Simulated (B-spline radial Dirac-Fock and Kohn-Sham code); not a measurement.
**Elastic scattering of 68.1 keV electrons by atomic hassium**

Model: relativistic (Dirac) partial waves in the static field of the Dirac-Fock atom with Furness-McCarthy exchange, without polarisation or absorption potentials. Program: an atomic code on a B-spline grid.

| θ (°) | dσ/dΩ (a₀²/sr) | Sherman function |
| --- | --- | --- |
| 0 | 724 | 0.000 |
| 10 | 0.632 | 0.001 |
| 20 | 0.0703 | -0.009 |
| 30 | 0.0179 | -0.007 |
| 40 | 0.00639 | 0.048 |
| 50 | 0.00289 | 0.148 |
| 60 | 0.00160 | 0.213 |
| 70 | 0.00106 | 0.158 |
| 80 | 0.000805 | -0.021 |
| 90 | 0.000676 | -0.252 |
| 100 | 0.000608 | -0.460 |
| 110 | 0.000575 | -0.595 |
| 120 | 0.000563 | -0.646 |
| 130 | 0.000562 | -0.623 |
| 140 | 0.000568 | -0.545 |
| 150 | 0.000576 | -0.431 |
| 160 | 0.000584 | -0.297 |
| 170 | 0.000589 | -0.151 |
| 180 | 0.000591 | 0.000 |

The total elastic cross section is 1.39 a₀², the first transport cross section 0.0154 a₀² and the second, weighted with (3/2) sin²θ, 0.0296 a₀². The mean deflection is ⟨1 − cos θ⟩ = 0.0111, and 0.27 % of the collisions scatter beyond 90°.

On this grid of angles the cross section has a minimum near 130°.

Phase shifts modulo π (rad) for κ = −1 to −5: -0.206, 1.201, 0.337, -0.225, -0.629.

Values without a named source are computed, but for edge energies of neutral atoms, which are taken from tables.
